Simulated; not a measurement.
`C[O][Al]([SH])[Br]` + H₂ → `C[O][AlH][Br]` + H₂S at 700 K and 1 bar (hydrogenolysis of the Al–S bond).

Gas-phase electronic energies from the program, PBE0-D4/def2-TZVP geometries. CCSD(T)/CBS is the MP2 limit (def2-TZVPP, def2-QZVPP) plus CCSD(T) − MP2 in def2-TZVPP, frozen cores. This one scheme is used for every species. For Br outer-core shells are correlated without core-valence functions, which leaves a few kJ/mol of doubt a bond. Scalar relativity is left out up to krypton. One conformer a species, not always the lowest.

| species | CCSD(T)/CBS energy (Eh) | H − E (kJ/mol) | S (J/(mol·K)) |
| --- | --- | --- | --- |
| `C[O][Al]([SH])[Br]` | -3328.90419 | 217.0 | 501.4 |
| H₂ | -1.17544 | 46.8 | 155.3 |
| `C[O][AlH][Br]` | -2931.07194 | 195.3 | 435.6 |
| H₂S | -398.97279 | 64.8 | 236.9 |

H − E and S are ideal-gas, rigid-rotor, harmonic terms from PBE0-D4/def2-TZVP, for one conformer and one mirror image of each species. For small species the MP2-based limit differs from directly extrapolated CCSD(T) by up to some mEh (0.8 for H₂); such offsets cancel only in part. 1 Eh = 2625.50 kJ/mol, R = 8.31446 J/(mol·K).

Task: By hand: ΔE, ΔH, ΔS and ΔG.

Result: ΔE = (-2931.07194) + (-398.97279) − (-3328.90419) − (-1.17544) = 0.03490 Eh = 91.6 kJ/mol. Δ(H − E) = 195.3 + 64.8 − 217.0 − 46.8 = -3.7, so ΔH = 87.9 kJ/mol. ΔS = 435.6 + 236.9 − 501.4 − 155.3 = 15.8 J/(mol·K). ΔG = 87.9 − 700 × (15.8)/1000 = 76.8 kJ/mol.

Task: By hand: the equilibrium constant, and the temperature at which ΔG would vanish if ΔH and ΔS stayed fixed.

Result: log₁₀ K = −ΔG/(RT ln 10) = -5.7. ΔG = 0 at ΔH/ΔS = 5563 K, far beyond where these terms or the molecules hold.

ΔH outweighs TΔS. A doubt of 5 kJ/mol in ΔE shifts log₁₀ K by 0.4 here. Other conformers and mirror images would add mixing entropy, several J/(mol·K) or more a flexible species. These are equilibria of isolated gas molecules and say nothing of rates. Largest T1 diagnostic: 0.010 (customary marks: 0.02 for closed shells, 0.045 for open ones).

Wall-clock times of runs on species here (2 to 9 atoms): PBE0-D4/def2-TZVPP single point (4 runs), 0.05 to 3.2 s each on 2 to 4 threads; CCSD(T)/def2-QZVPP single point (2 runs), 0.15 to 8 s each on 2 threads; PBE0-D4/def2-TZVP relaxation (4 runs), 0.15 to 45 s each on 2 to 4 threads; MP2/def2-QZVPP single point (2 runs), 15 to 19 s each on 4 threads; CCSD(T)/def2-TZVPP single point (4 runs), 0.1 s to 3 min each on 2 to 4 threads; PBE0-D4/def2-TZVP vibrational analysis (4 runs), 0.15 s to 2.3 min each on 2 to 4 threads. The processor was Arm Neoverse V2 (where recorded). Some hosts were shared, and the program was a development build.
